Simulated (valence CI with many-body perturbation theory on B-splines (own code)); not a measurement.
The numbers below are computed, except where a source is named.
## Th²⁷⁺: what the settings do

Level of theory: valence CI with perturbative core correlation (CI+MBPT): three valence electrons over a frozen Dirac-Fock core [Kr] 4d10 4f14, radial functions for each j: 6 s, 6 p, 5 d, 3 f, 1 g, with the one-electron correlation potential Σ1, the two-electron term Σ2, the three-electron term Σ3, Breit, model QED; selected CI, second order for the rest, scaled by the run's own slope (own B-spline code, finite nucleus).

No measured spectrum was set against this ion. As an estimate, large intervals hold to a few tenths of a per cent, small ones and those within an open d or f shell to about a per cent. The list stops below the first excitations out of the core.

The reference run has the lowest level (5s^2 5p1/2) J=1/2 and an ionisation energy of 851.740 eV. Its largest variational space holds 1759 state functions.

Levels are named by their leading jj configuration (3d3/2^4 stands for four electrons in 3d with j = 3/2), which in mixed levels can hold well under half, so a name can repeat and another be missing. Letters in brackets count levels of one name in rising energy.

Changed runs:
A. screening of Σ1 on → off
B. three-electron term on → off; scale of Σ1 1 → 1.1
C. natural orbitals for correlation on → off; Breit term on → off
D. logarithmic knot step 0.27 → 1.1 (bad on purpose)

Excitation energies of the reference run in cm⁻¹, and shifts in cm⁻¹:

```csv
Level,Reference,A,B,C,D
(5s^2 5p3/2) J=3/2,489779,+910,+493,+5283,+41566
(5s 5p1/2^2) J=1/2,504421,+206,+43,-3695,-136305
(5s 5p1/2 5p3/2) J=3/2 [a],932578,+1096,+448,+1258,-93812
(5s 5p1/2 5p3/2) J=5/2,972502,+1108,+498,+1630,-93974
(5s 5p1/2 5p3/2) J=3/2 [b],1025100,+1120,+564,+1796,-93931
(5s 5p1/2 5p3/2) J=1/2,1032810,+1099,+547,+1610,-94977
Ionisation energy (eV),851.740,+0.359,+0.324,+1.276,-5.550
```

Run times: 5 timed runs behind this took 32 to 66 s of wall time each (median 64 s), on one thread of Arm Neoverse V2. The hosts were shared with other jobs.
